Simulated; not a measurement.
Species: Nb4+. Configuration: [Kr] 4d0.75 5p0.25 (fractional occupations, a model configuration).

Calculated with a radial shooting solver on a logarithmic mesh with Libxc functionals: scalar-relativistic Kohn-Sham, AM05, spin-unpolarised, spherical densities, point nucleus.

Energy parts (eV):
total: -103745.460
kinetic: 106800.699
electron-nucleus: -248280.244
Hartree: 40817.374
exchange-correlation: -3083.289

Orbitals (lengths in bohr, moments of r in powers of bohr; <r^-3> diverges for s and p1/2):
orbital  occ.  eigenvalue (eV)   <1/r>  <r^-3>      <r>
1s          2        -18832.17   42.36       -  0.03613
2s          2        -2677.014   9.516       -   0.1582
2p          6        -2396.649   9.267    2343   0.1378
3s          2        -486.4997   3.250       -   0.4437
3p          6        -394.8909   3.091   384.2   0.4460
3d         10        -244.9620   2.857   50.63   0.4326
4s          2        -104.7413   1.200       -    1.133
4p          6         -80.0286   1.075   57.43    1.246
4d       0.75         -44.4684  0.8224   4.951    1.589
5p       0.25         -28.8826  0.4457   11.62    2.952

The highest occupied level is 5p at -28.883 eV. Summed over all electrons, <r^2> = 22.43 bohr^2, which gives a Langevin (diamagnetic) susceptibility term of -17.8 x 10^-6 cm^3/mol. The density falls to 0.001 e/bohr^3 at r = 3.29 bohr.

The calculation behind this took 0.16 s on one thread (processor not recorded).
